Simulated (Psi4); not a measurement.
AgI (SMILES [Ag][I]), singlet, geometry from GFN2-xTB (such geometries of metal compounds can be far from the true shape) (core potentials on Ag, I), with bond 2-1 at 1.25 times its length.

Input for Psi4:
```
memory 2 GB

molecule {
0 1
  Ag   -0.00000000   -0.00000000   -1.36117526
  I     0.00000000    0.00000000    1.84914375
}

set basis def2-svp
set reference uhf
set stability_analysis follow
set scf_type pk

energy('scf')
print_variables()
```

What is the computed dipole moment (HF/def2-SVP (Psi4 1.11))?

9.68 D

Predict the number of basis functions from HF/def2-SVP.

57

Predict the nuclear repulsion energy from HF/def2-SVP.

78.2973 Eh

Give the total energy at the level HF/def2-SVP.

-442.7783 Eh
